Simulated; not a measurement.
The numbers below are computed, except where a source is named.
Np85+, configuration [He] 2s2 2p4.

Level of theory: scalar-relativistic Kohn-Sham, LB94 model potential, spin-polarised, spherical densities, finite nucleus; open shells are filled with parallel spins first (spin-orbit coupling, left out, can overturn this in heavy ions); Fermi nuclear charge, rms radius 5.7436 fm (a radial shooting solver on a logarithmic mesh with Libxc functionals).

Energy parts (eV):
part                   energy
kinetic             573490.96
electron-nucleus  -1040057.73
Hartree              20215.84
(The LB94 potential has no energy functional, so no total or exchange-correlation energy is given.)

Orbitals (lengths in bohr, moments of r in powers of bohr; r(90%) holds 90 % of the orbital's charge):
| orbital | occ. | eigenvalue (eV) | <r^2> | <r^4> | r(90%) |
|---|---|---|---|---|---|
| 1s up | 1 | -129392.9 | 0.0002524 | 1.824e-07 | 0.0248 |
| 1s down | 1 | -129401.3 | 0.0002523 | 1.821e-07 | 0.0248 |
| 2s up | 1 | -31616.73 | 0.003627 | 0.00002279 | 0.0861 |
| 2s down | 1 | -31549.92 | 0.003631 | 0.00002285 | 0.0861 |
| 2p up | 3 | -27843.28 | 0.003202 | 0.00002011 | 0.0835 |
| 2p down | 1 | -27777.41 | 0.003206 | 0.00002017 | 0.0835 |

The highest occupied level is 2p down at -27777 eV. Summed over all electrons, <r^2> = 0.02057 bohr^2, which gives a Langevin (diamagnetic) susceptibility term of -0.0163 x 10^-6 cm^3/mol. For comparison, the ionisation energy in NIST's Atomic Spectra Database is 26770 eV (theoretical). In exact Kohn-Sham theory the highest level is minus the ionisation energy; the functional's error, spin-orbit coupling or QED terms that a run lacks, the filling of open shells and the uncertainty of a tabulated value can all part the two. The electron density at the nucleus is 7.224e+06 e/bohr^3 (large components only). Spin moment in Bohr magnetons: 2. The density falls to 0.001 e/bohr^3 at r = 0.24 bohr.

The run behind this needed 0.16 s on one thread (processor not recorded).
